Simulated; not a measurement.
Reactions of `CCCCCC=O`.

Gas-phase electronic energies from the program, PBE0-D4/def2-TZVP geometries. CBS: MP2 limit from def2 TZ/QZ plus the TZ coupled-cluster correction, frozen cores. This one scheme is used for every species, atoms too. For atomizations the MP2-based limit and the directly extrapolated one differ by several kJ/mol either way, and by 10 to 25 for some Ge, Se and Sn compounds, so smaller differences from it don't rank the levels. No spin–orbit coupling; open shells (•) take unrestricted orbitals. Spin–orbit coupling would lower the free atoms: a little for C, O. Elements past krypton have def2 core potentials. For Ga, Se, Sn outer-core shells are correlated without core-valence functions, so the limit isn't a true one: a few kJ/mol of doubt a bond, and 10 to 20 or more in all where bonds break to atoms. Scalar relativity is left out up to krypton. Each species was taken in one conformer, which may not be the lowest.

```json
{"reaction": "`CCCCCC=O` + H₂ → `CCCCC=O` + CH₄", "CCSD/CBS(def2) (kcal/mol)": "-16.6", "CCSD(T)/CBS(def2) (kcal/mol)": "-15.9"}
{"reaction": "`CCCCCC=O` + `C[O][SnH]([OH])[Cl]` → `C[O][SnH]([Cl])[O]C` + `CCCCC=O`", "CCSD/CBS(def2) (kcal/mol)": "14.1", "CCSD(T)/CBS(def2) (kcal/mol)": "14.0"}
{"reaction": "`CCCCCC=O` + H₂ → `CCCC=O` + `CC`", "CCSD/CBS(def2) (kcal/mol)": "-15.3", "CCSD(T)/CBS(def2) (kcal/mol)": "-14.2"}
{"reaction": "`CCCCCC=O` + `[GaH2][SeH]` → `C[Se][GaH2]` + `CCCCC=O`", "CCSD/CBS(def2) (kcal/mol)": "2.8", "CCSD(T)/CBS(def2) (kcal/mol)": "2.3"}
{"reaction": "`CCCCCC=O` + `CC(C)N` → `CCCCNC(C)C` + `CC=O`", "CCSD/CBS(def2) (kcal/mol)": "8.2", "CCSD(T)/CBS(def2) (kcal/mol)": "7.9"}
{"reaction": "`CCCCCC=O` → `CCCCC=O` + `[CH2]` (triplet)", "CCSD/CBS(def2) (kcal/mol)": "101.9", "CCSD(T)/CBS(def2) (kcal/mol)": "104.4"}
{"reaction": "`CCCCCC=O` → `CCCCC(C)=O`", "CCSD/CBS(def2) (kcal/mol)": "-7.4", "CCSD(T)/CBS(def2) (kcal/mol)": "-7.6"}
{"reaction": "`CCCCCC=O` → 6 C• + 12 H• + O•", "CCSD/CBS(def2) (kcal/mol)": "1829.2", "CCSD(T)/CBS(def2) (kcal/mol)": "1853.5"}
{"reaction": "`CCCCCC=O` → `CCC(=O)C(C)C`", "CCSD/CBS(def2) (kcal/mol)": "-7.6", "CCSD(T)/CBS(def2) (kcal/mol)": "-8.0"}
{"reaction": "`CCCCCC=O` + CH₄ → `CCCC=O` + `CCC`", "CCSD/CBS(def2) (kcal/mol)": "1.6", "CCSD(T)/CBS(def2) (kcal/mol)": "1.9"}
```

Largest T1 diagnostic: 0.014, for `CC=O`.

Wall times of runs on species here (2 to 25 atoms): PBE0-D4/def2-TZVP vibrational analysis (9 runs), 0.15 s to 1.7 min each on 2 to 4 threads; PBE0-D4/def2-TZVP relaxation (17 runs), 0.15 to 55 s each on 2 to 4 threads, plus one NVIDIA H100 GPU for 7 of the runs. They ran on various AMD EPYC, Arm Neoverse and Intel Xeon processors (where recorded). Some hosts and some GPUs were shared, and the program was a development build.
